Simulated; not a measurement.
SiHMe2(SiMe3) (C₅H₁₆Si₂), 23 atoms. Hardware: 4 threads of Arm Neoverse V2 on a shared host.

Correlated methods freeze 15 core orbitals.

**Question.** How many basis functions does each of these runs have, and roughly what does it cost? MP2/def2-TZVP, charge 0 singlet, energy, from earlier orbitals; PBE-D4/def2-TZVP, charge 0 singlet, energy, from earlier orbitals; LC-ωPBE (ω = 0.30 bohr⁻¹)/def2-SVP, charge 0 singlet, energy, from earlier orbitals; HF/def2-TZVPD, charge 0 singlet, energy, from earlier orbitals; CCSD(T)/def2-SVP, charge 0 singlet, energy, from earlier orbitals; PBE0-D4/def2-TZVP, charge 0 triplet at the geometry of the charge 0 singlet, energy; LC-ωPBE (ω = 0.20 bohr⁻¹)/def2-SVP, charge 1 doublet at the geometry of the charge 0 singlet, energy, from earlier orbitals; PBE-D4/def2-TZVP, charge 0 triplet at the geometry of the charge 0 singlet, energy, from earlier orbitals; PBE0-D4/def2-TZVP, charge 1 doublet at the geometry of the charge 0 singlet, energy; r2SCAN-D4/def2-TZVP, charge 0 singlet, energy, from earlier orbitals; LC-ωPBE (ω = 0.15 bohr⁻¹)/def2-SVP, charge 0 singlet, energy, from earlier orbitals; LC-ωPBE (ω = 0.10 bohr⁻¹)/def2-SVP, charge 1 doublet at the geometry of the charge 0 singlet, energy, from earlier orbitals.

**Answer.** Other jobs shared the machine, so times can vary by a factor of up to 3. A dash marks memory too small to be measured apart from the calling script's.

```json
{"run": "LC-ωPBE (ω = 0.15 bohr⁻¹)/def2-SVP, charge 0 singlet, energy, from earlier orbitals", "functions": "186", "fitting or Cholesky vectors": "2110", "wall time": "2.6 s", "peak host memory (GiB)": "–"}
{"run": "LC-ωPBE (ω = 0.30 bohr⁻¹)/def2-SVP, charge 0 singlet, energy, from earlier orbitals", "functions": "186", "fitting or Cholesky vectors": "2110", "wall time": "2.7 s", "peak host memory (GiB)": "–"}
{"run": "PBE-D4/def2-TZVP, charge 0 singlet, energy, from earlier orbitals", "functions": "325", "fitting or Cholesky vectors": "2108", "wall time": "4.1 s", "peak host memory (GiB)": "0.57"}
{"run": "LC-ωPBE (ω = 0.20 bohr⁻¹)/def2-SVP, charge 1 doublet at the geometry of the charge 0 singlet, energy, from earlier orbitals", "functions": "186", "fitting or Cholesky vectors": "2110", "wall time": "6 s", "peak host memory (GiB)": "–"}
{"run": "LC-ωPBE (ω = 0.10 bohr⁻¹)/def2-SVP, charge 1 doublet at the geometry of the charge 0 singlet, energy, from earlier orbitals", "functions": "186", "fitting or Cholesky vectors": "2110", "wall time": "7 s", "peak host memory (GiB)": "–"}
{"run": "MP2/def2-TZVP, charge 0 singlet, energy, from earlier orbitals", "functions": "325", "fitting or Cholesky vectors": "2215", "wall time": "7.5 s", "peak host memory (GiB)": "1.2"}
{"run": "HF/def2-TZVPD, charge 0 singlet, energy, from earlier orbitals", "functions": "415", "fitting or Cholesky vectors": "2734", "wall time": "8 s", "peak host memory (GiB)": "2"}
{"run": "r2SCAN-D4/def2-TZVP, charge 0 singlet, energy, from earlier orbitals", "functions": "325", "fitting or Cholesky vectors": "2108", "wall time": "8.5 s", "peak host memory (GiB)": "0.62"}
{"run": "PBE0-D4/def2-TZVP, charge 1 doublet at the geometry of the charge 0 singlet, energy", "functions": "325", "fitting or Cholesky vectors": "2140", "wall time": "19 s", "peak host memory (GiB)": "1.8"}
{"run": "PBE-D4/def2-TZVP, charge 0 triplet at the geometry of the charge 0 singlet, energy, from earlier orbitals", "functions": "325", "fitting or Cholesky vectors": "2108", "wall time": "24 s", "peak host memory (GiB)": "1.5"}
{"run": "PBE0-D4/def2-TZVP, charge 0 triplet at the geometry of the charge 0 singlet, energy", "functions": "325", "fitting or Cholesky vectors": "2140", "wall time": "53 s", "peak host memory (GiB)": "2.4"}
{"run": "CCSD(T)/def2-SVP, charge 0 singlet, energy, from earlier orbitals", "functions": "186", "fitting or Cholesky vectors": "1905", "wall time": "84 s", "peak host memory (GiB)": "2.6"}
```
